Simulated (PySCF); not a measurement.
Computed with PBE-D3(BJ)/def2-TZVP // TPSS-D3(BJ)/def2-SVP (PySCF). Gas-phase values, no solvent. One relaxed conformer stands for a flexible species; it need not be the lowest. 

Reference species: [Cu(CO)(CH3)] (neutral, multiplicity 1).

- charge on the central atom (Mulliken) = -0.11 e
- HOMO = -5.66 eV
- charge on the central atom (meta-Löwdin) = 0.52 e
- HOMO–LUMO gap = 2.48 eV

After one change: the charge on the central atom (Mulliken) goes up by 0.21 e; the HOMO falls by 0.33 eV; the charge on the central atom (meta-Löwdin) drops by 0.08 e; the HOMO–LUMO gap goes up by 1.05 eV.

Question: Name the change that produced these shifts. The new species is one of these.
A) [Cu(NH3)(Cl)]
B) [Cu(NH3)(F)]
C) [Cu(NH3)(OH)]
D) [Cu(H2O)(CN)]

Answer: D, [Cu(H2O)(CN)]
